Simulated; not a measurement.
A set of 12 reactions (redistribution), with CCSD(T)/CBS values in kJ/mol:

```csv
reaction,ΔE
`[Cl][SnH2][GeH3]` + `[CH3][AlH][S]CF` → `FC[S][SnH2][Cl]` + `[CH3][AlH][GeH3]`,74.0
`O[SiH2][TeH]` + `[OH][GeH2][SeH]` → `[SeH][SiH2][TeH]` + `[OH][GeH2][OH]`,54.4
`B[SiH](C)[SiH3]` + `[OH][Al]([F])[O][SiH3]` → `B[SiH]([SiH3])O[SiH3]` + `[CH3][Al]([OH])[F]`,47.9
`C=C[Si](C)(N)O` + `[Cl][SnH2][Cl]` → `C[Si](N)(O)Cl` + `C=[CH][SnH2][Cl]`,-13.6
`CC[TeH]` + `C=NC[SeH]` → `C=NC[TeH]` + `CC[SeH]`,-7.3
`OB(F)[SiH2]S` + `[GeH3][SiH2][GeH3]` → `S[SiH2][SiH2][GeH3]` + `O[B](F)[GeH3]`,3.5
`O[SiH2][SnH2][SiH3]` + `C[SiH](Cl)I` → `C[SiH]([SiH3])I` + `O[SiH2][SnH2][Cl]`,26.0
`C[Si](C)(C)[Al]([F])[F]` + `N#[C][Ga]([Cl])[Cl]` → `C[Si](C)(C)[Ga]([Cl])[Cl]` + `N#[C][Al]([F])[F]`,-65.2
`[F][Hf]([F])([SH])[Cl]` + `C[O][Cd][OH]` → `[OH][Hf]([F])([SH])[Cl]` + `C[O][Cd][F]`,7.6
`[SH][Ga]([Cl])[Cl]` + `Cl[SiH2][GeH3]` → `[SH][GaH][Cl]` + `Cl[SiH2][GeH2][Cl]`,44.3
`B[TeH]` + `F[C@H](Cl)[Si@@H]1CO1` → `B[SiH]1CO1` + `FC(Cl)[TeH]`,122.9
`CC(C)[O][Ga]([Br])[O][SiH3]` + `SBCl` → `[SiH3][O][GaH][Br]` + `CC(C)OB(S)Cl`,-74.1
```

Program: an electronic-structure code. Geometries: PBE0-D4/def2-TZVP. ΔE: electronic, gas phase. CBS: MP2 limit from def2 TZ/QZ plus the TZ coupled-cluster correction, frozen cores. This one scheme is used for every species. DFT in def2-TZVPP. B3LYP here is the variant with VWN-RPA as its local correlation; programs differ in this. def2 core potentials past Kr. For Br, Cd, Ga, Ge, Hf, I, Se, Sn, Te outer-core shells are correlated without core-valence functions, which leaves a few kJ/mol of doubt a bond. Scalar relativity is left out up to krypton. Each species was taken in one conformer, which may not be the lowest.

Problem. Give the mean, mean absolute and largest difference (level minus CCSD(T)/CBS, kJ/mol) for: PBE-D4, r2SCAN-D4, PBE0-D4, ωB97X-V, ωB97M-V, B2PLYP, PBE, B3LYP, SCS-MP2/def2-TZVPP, CCSD/def2-TZVPP, HF/def2-QZVPP, MP2/def2-QZVPP, SCS-MP2/def2-QZVPP, MP2/CBS(def2). (Best estimate.)

Solution. The program gave:
```json
{"level": "PBE-D4", "mean": "-2.1", "mean absolute": "4.8", "largest": "-10.2"}
{"level": "r2SCAN-D4", "mean": "-0.3", "mean absolute": "2.6", "largest": "-5.7"}
{"level": "PBE0-D4", "mean": "-0.7", "mean absolute": "2.8", "largest": "-7.9"}
{"level": "ωB97X-V", "mean": "-0.1", "mean absolute": "2.9", "largest": "8.2"}
{"level": "ωB97M-V", "mean": "-0.1", "mean absolute": "3.1", "largest": "-11.2"}
{"level": "B2PLYP", "mean": "1.4", "mean absolute": "2.0", "largest": "4.9"}
{"level": "PBE", "mean": "-1.1", "mean absolute": "4.8", "largest": "-11.1"}
{"level": "B3LYP", "mean": "0.2", "mean absolute": "4.2", "largest": "8.3"}
{"level": "SCS-MP2/def2-TZVPP", "mean": "2.5", "mean absolute": "3.1", "largest": "5.1"}
{"level": "CCSD/def2-TZVPP", "mean": "2.3", "mean absolute": "2.6", "largest": "6.8"}
{"level": "HF/def2-QZVPP", "mean": "2.2", "mean absolute": "6.4", "largest": "-13.2"}
{"level": "MP2/def2-QZVPP", "mean": "1.6", "mean absolute": "3.0", "largest": "7.0"}
{"level": "SCS-MP2/def2-QZVPP", "mean": "1.4", "mean absolute": "1.9", "largest": "3.2"}
{"level": "MP2/CBS(def2)", "mean": "0.8", "mean absolute": "2.8", "largest": "6.3"}
```

The largest T1 diagnostic in the set is 0.018, for `B[SiH]1CO1` (customary mark 0.02).

CCSD(T)/CBS is a level of theory with its own doubt, and the functionals carry their triple-zeta basis error, so these figures describe this set and don't rank the functionals.

Wall-clock times of runs on species here (5 to 18 atoms): PBE-D4/def2-TZVPP single point (48 runs), 0.8 to 18 s each on 2 to 4 threads, plus one NVIDIA H100 GPU for 5 of the runs; r2SCAN-D4/def2-TZVPP single point (48 runs), 1.4 to 17 s each on 2 to 4 threads, plus one NVIDIA H100 GPU for 5 of the runs; wB97X-V/def2-TZVPP single point (48 runs), 2.1 to 17 s each on 2 to 4 threads, plus one NVIDIA H100 GPU for 5 of the runs; MP2/def2-QZVPP single point (45 runs), 5 to 38 s each on 2 to 4 threads, plus one NVIDIA H100 GPU for 5 of the runs; PBE0-D4/def2-TZVP vibrational analysis (36 runs), 22 s to 4.3 min each on 2 to 4 threads, plus one NVIDIA H100 GPU for 3 of the runs; CCSD(T)/def2-QZVPP single point (3 runs), 6.5 s to 7.5 min each on 2 threads, plus one NVIDIA H100 GPU for one of the runs. They ran on various AMD EPYC, Arm Neoverse and Intel Xeon processors (where recorded). Some hosts and some GPUs were shared, so the times are rough. The program was a development build.
